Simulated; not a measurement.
trans-[Co(NH3)2(acac)2]+ (C₁₀H₂₀CoN₂O₄⁺) was relaxed with r2SCAN-D4 (def2-SVP) in these states: charge +1 quintet, charge +1 singlet, charge +1 triplet, charge +2 doublet. The geometries follow in no particular order.

A:

```tsv
atom	x (Å)	y (Å)	z (Å)
Co1	0.0002	0.0000	0.0002
N2	-1.0917	-1.2514	-1.3556
H3	-1.9671	-0.8248	-1.6679
H4	-1.3334	-2.1453	-0.9223
H5	-0.5439	-1.4561	-2.1941
N6	1.0926	1.2543	1.3571
H7	1.9672	0.8284	1.6729
H8	0.5430	1.4616	2.1938
H9	1.3361	2.1471	0.9224
O10	1.6764	-0.4143	-0.9279
C11	2.6302	-1.2042	-0.6180
C12	3.8402	-1.1618	-1.5025
C13	2.5757	-2.0863	0.4834
C14	1.4342	-2.2362	1.3009
C15	1.4083	-3.2617	2.3945
O16	0.3759	-1.5369	1.1575
H17	4.6267	-1.8533	-1.1771
H18	3.5426	-1.4053	-2.5349
H19	4.2375	-0.1348	-1.5283
H20	3.4372	-2.7279	0.6751
H21	2.3507	-3.8166	2.4767
H22	0.5831	-3.9676	2.2093
H23	1.1844	-2.7675	3.3531
O24	-1.6754	0.4152	0.9292
C25	-2.6309	1.2019	0.6167
C26	-3.8392	1.1628	1.5036
C27	-2.5772	2.0823	-0.4861
C28	-1.4345	2.2349	-1.3015
C29	-1.4098	3.2588	-2.3966
O30	-0.3750	1.5378	-1.1564
H31	-4.6348	1.8373	1.1646
H32	-4.2226	0.1315	1.5536
H33	-3.5436	1.4341	2.5297
H34	-3.4400	2.7217	-0.6798
H35	-2.3552	3.8078	-2.4839
H36	-1.1780	2.7646	-3.3532
H37	-0.5900	3.9702	-2.2082
```

B:

```xyz
37

Co    0.000    0.000    0.000
N     1.123   -1.161   -1.083
H     1.366   -2.037   -0.608
H     1.987   -0.664   -1.319
H     0.631   -1.383   -1.953
N    -1.124    1.161    1.083
H    -1.366    2.037    0.607
H    -0.634    1.383    1.954
H    -1.989    0.664    1.317
O    -1.119    0.338   -1.580
C    -1.338    1.493   -2.083
C    -2.501    1.587   -3.026
C    -0.536    2.626   -1.821
C     0.694    2.570   -1.128
C     1.602    3.763   -1.096
O     1.122    1.526   -0.527
H    -2.626    2.594   -3.443
H    -2.359    0.865   -3.845
H    -3.423    1.286   -2.503
H    -0.799    3.562   -2.318
H     1.191    4.622   -1.640
H     2.575    3.485   -1.531
H     1.800    4.046   -0.050
O     1.119   -0.338    1.580
C     1.340   -1.493    2.081
C     2.502   -1.588    3.025
C     0.538   -2.627    1.819
C    -0.693   -2.570    1.127
C    -1.602   -3.763    1.097
O    -1.122   -1.526    0.527
H     2.640   -2.600    3.424
H     3.420   -1.260    2.512
H     2.345   -0.885    3.859
H     0.801   -3.563    2.314
H    -1.188   -4.623    1.637
H    -1.806   -4.043    0.051
H    -2.573   -3.486    1.538
```

C:

```xyz
37

Co    0.0001   -0.0002    0.0000
N    -0.8571    1.7360    0.3095
H    -0.6220    2.4364   -0.4022
H    -0.5730    2.1250    1.2154
H    -1.8787    1.6413    0.3086
N     0.8569   -1.7365   -0.3098
H     0.6262   -2.4353    0.4049
H     1.8785   -1.6414   -0.3146
H     0.5681   -2.1277   -1.2133
O    -1.6210   -0.8627    0.3163
C    -1.9728   -1.4947    1.3732
C    -3.2876   -2.1940    1.3092
C    -1.1851   -1.5217    2.5552
C     0.0031   -0.7618    2.7261
C     0.7019   -0.7126    4.0418
O     0.5258   -0.0661    1.7865
H    -3.5338   -2.7037    2.2478
H    -4.0790   -1.4665    1.0651
H    -3.2760   -2.9222    0.4814
H    -1.5623   -2.0846    3.4111
H     0.2020   -1.3247    4.8014
H     0.7583    0.3324    4.3886
H     1.7441   -1.0499    3.9170
O     1.6212    0.8624   -0.3162
C     1.9721    1.4960   -1.3724
C     3.2882    2.1928   -1.3096
C     1.1835    1.5244   -2.5539
C    -0.0037    0.7630   -2.7254
C    -0.7026    0.7145   -4.0411
O    -0.5255    0.0658   -1.7864
H     3.5201    2.7281   -2.2376
H     3.2930    2.8954   -0.4602
H     4.0825    1.4567   -1.1020
H     1.5597    2.0890   -3.4091
H    -0.2075    1.3336   -4.7982
H    -1.7475    1.0426   -3.9147
H    -0.7504   -0.3294   -4.3925
```

D:

Cartesian coordinates in Å:
```
Co 0.000 -0.001 -0.001
N 0.080 1.704 0.936
H -0.839 2.154 0.997
H 0.712 2.346 0.449
H 0.425 1.565 1.890
N -0.080 -1.706 -0.937
H 0.839 -2.153 -1.004
H -0.433 -1.569 -1.888
H -0.706 -2.349 -0.444
O 1.029 -0.801 1.360
C 2.274 -1.088 1.268
C 2.834 -1.837 2.441
C 3.100 -0.742 0.182
C 2.679 0.073 -0.885
C 3.657 0.525 -1.929
O 1.483 0.500 -1.050
H 3.905 -2.049 2.330
H 2.668 -1.252 3.360
H 2.282 -2.782 2.570
H 4.146 -1.047 0.215
H 4.669 0.146 -1.745
H 3.676 1.626 -1.958
H 3.311 0.193 -2.921
O -1.030 0.799 -1.361
C -2.274 1.089 -1.268
C -2.834 1.835 -2.442
C -3.098 0.746 -0.180
C -2.679 -0.073 0.884
C -3.656 -0.521 1.930
O -1.483 -0.501 1.049
H -3.898 2.073 -2.318
H -2.261 2.764 -2.595
H -2.698 1.232 -3.355
H -4.145 1.053 -0.212
H -4.667 -0.134 1.752
H -3.305 -0.197 2.923
H -3.684 -1.622 1.954
```

Problem. Judge from the bond lengths which geometry belongs to which state (an estimate).

Solution. A is the charge +1 quintet (Co1–N6 2.147 Å, Co1–N2 2.144 Å, Co1–O24 1.960 Å); B is the charge +1 triplet (Co1–N6 1.945 Å, Co1–N2 1.945 Å, Co1–O24 1.966 Å); C is the charge +2 doublet (Co1–N6 1.961 Å, Co1–N2 1.961 Å, Co1–O24 1.863 Å); D is the charge +1 singlet (Co1–N6 1.947 Å, Co1–N2 1.947 Å, Co1–O24 1.884 Å).

The restricted singlet is unstable towards broken spin symmetry in Hartree–Fock (as tested in another run); at r2SCAN-D4/def2-SVP this wasn't settled. At PBE0-D4/def2-TZVP a singlet lies 0.81 eV below the charge +1 quintet. At PBE0-D4/def2-TZVP a singlet lies 0.83 eV below the charge +1 triplet. The name describes the singlet; other states may take another shape.

Run times: 4 timed runs behind this (r2SCAN-D4/def2-SVP relaxation; inputs of 37 atoms) needed 32 to 48 s of wall time each, on one NVIDIA H100 GPU, with 2 threads of AMD EPYC 7R13. Launch command: `dft run in.yaml --threads 2 --pin off --events-out ev --progress --plain --max-ram 22528MiB --backend cuda --devices 0, --max-vram 18GiB`. The hosts and some GPUs were shared with other jobs. The program was a development build.
